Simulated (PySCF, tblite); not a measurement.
Isomers of C7H12P2, one GFN2-xTB conformer each. Single-point energies are computed at PBE0/pcSseg-1 (PySCF, gas phase, no added dispersion term), electronic only.

Question: Rank them by PBE0/pcSseg-1 energy, lowest first (kJ/mol).
A. `[CH3:1][P:2]([CH3:3])[P:4]1[CH:5]=[CH:6][CH2:7][CH:8]=[CH:9]1` with C1–P2–P4–C5 180°, P2–P4–C5–C6 -130°, C5–C6–C7–C8 33°, C6–C7–C8–C9 -33°, P2–P4–C9–C8 130°
B. `[CH:1]#[C:2][P:3]([CH:4]1[CH2:5][CH2:6]1)[P:7]([CH3:8])[CH3:9]` with C2–P3–C4–C5 -162°, C2–P3–P7–C8 177°

Answer: A (0.0), B (163.5).

As drawn, the lower has a C=C bond outside aromatic rings, which the higher lacks; the higher has a three-membered ring and a C≡C bond, which the lower lacks. GFN2-xTB itself gives, in the same order: 0.0, 138.2. Both levels put the same isomer lowest.

Question: Which frontier levels, dipoles and rotational constants go with these structures?

Answer: 
```csv
SMILES,"HOMO (eV, PBE0/pcSseg-1)",LUMO (eV),dipole (D),"A, B, C (MHz)"
CP(C)P1C=CCC=C1,-5.87,-0.14,0.18,"2479, 787.5, 658.3"
C#CP(C1CC1)P(C)C,-6.26,-0.25,0.69,"1458, 1012, 657.6"
```

Question: What happens when harmonic zero-point energies from GFN2-xTB frequencies are added?

Answer: 
```tsv
SMILES	ZPE (kJ/mol)	electronic (kJ/mol)	with ZPE (kJ/mol)
CP(C)P1C=CCC=C1	438.9	0.0	0.0
C#CP(C1CC1)P(C)C	433.2	163.5	157.8
```

The zero-point energies span 5.7 kJ/mol. The order is unchanged.

Time and hardware: of two of the runs behind this (PBE0/pcSseg-1 NMR shielding; inputs of 21 atoms), the shorter took 2.2 min of wall time and the longer 2.8 min, on one thread (processor not recorded).
